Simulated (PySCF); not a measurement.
How methods differ on the ionisation energy of Sg(63+)

Sg(63+) [Kr] 4d7 (4F) → Sg(64+) [Kr] 4d6 (5D), as a difference of total energies. Computed with PySCF 2.14 in an even-tempered Gaussian basis (18 s from 10 bohr⁻², ratio 2.5; 14 p from 13 bohr⁻², ratio 2.5; 8 d from 13 bohr⁻², ratio 2.5; 4 f from 60 bohr⁻², ratio 2.7; 3 g from 90 bohr⁻², ratio 2.7), with the spin-free X2C one-electron Hamiltonian (Gaussian nucleus). Correlated levels: outer shells: [Ar] 3d10 frozen; virtual orbitals above 40 to 60 times the deepest correlated orbital energy dropped. The calculations carry no spin-orbit coupling.

```json
{"method": "UHF", "ionisation energy (eV)": "4402.7"}
{"method": "LDA", "ionisation energy (eV)": "4404.6"}
{"method": "PBE", "ionisation energy (eV)": "4405.0"}
{"method": "PBE0", "ionisation energy (eV)": "4405.0"}
{"method": "r2SCAN", "ionisation energy (eV)": "4404.8"}
{"method": "MP2 (outer shells)", "ionisation energy (eV)": "4402.9"}
{"method": "SCS-MP2 (outer shells)", "ionisation energy (eV)": "4403.0"}
```

Spin-orbit coupling is strong in these open shells (close to jj coupling). The scalar numbers leave it out and a first-order estimate fails, so it can dominate the gap to the real levels.

Breit and QED terms and the two-electron picture change are absent.

For comparison: 4360 ± 19 eV (theoretical estimate listed by NIST; NIST Atomic Spectra Database, ionization energies).
